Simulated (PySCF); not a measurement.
In(F)2(Cl)(SH2) (ClF2H2InS), SMILES S.[F][In]([F])[Cl] (of its parts, which are bonded in the computed structure), neutral, multiplicity 1.

Geometry: PBE0-D3(BJ)/def2-SVP. The structure was generated by enumeration; whether it is a known compound was not checked. The def2 effective core potentials stand for the cores of In; spin–orbit coupling is left out.

Two levels are set side by side: TDA-PBE/def2-SVPD (PySCF) and TDA-M06-2X/def2-SVPD (PySCF). Vertical, same geometry. The lowest singlet is HOMO→LUMO 98 % with PBE and HOMO−1→LUMO 93 % with the other functional; states are paired by order. Differences are taken from unrounded values.

```
quantity                               TDA-M06-2X
-------------------------------------  ----------
lowest singlet excitation (eV)               5.94
lowest triplet excitation (TDA) (eV)         5.55
first bright state (f over 0.05) (eV)        6.98
its oscillator strength                      0.28
```

**Question.** What does TDA-PBE give, and how far is it from TDA-M06-2X? (Estimate from the structure and the level; the computed values follow.)

**Answer.** 
| quantity | TDA-PBE | TDA-PBE minus TDA-M06-2X |
|---|---|---|
| lowest singlet excitation (eV) | 4.72 | -1.22 |
| lowest triplet excitation (TDA) (eV) | 4.34 | -1.20 |
| first bright state (f over 0.05) (eV) | 5.21 | -1.76 |
| its oscillator strength | 0.12 | -0.16 |

A lower first singlet is the usual sign of a functional without exact exchange. Differences between two approximate levels are no errors against the true value.

Rough cost on one machine, each run with all the roots and properties that it gave: TDA-M06-2X against TDA-PBE about 10 times.
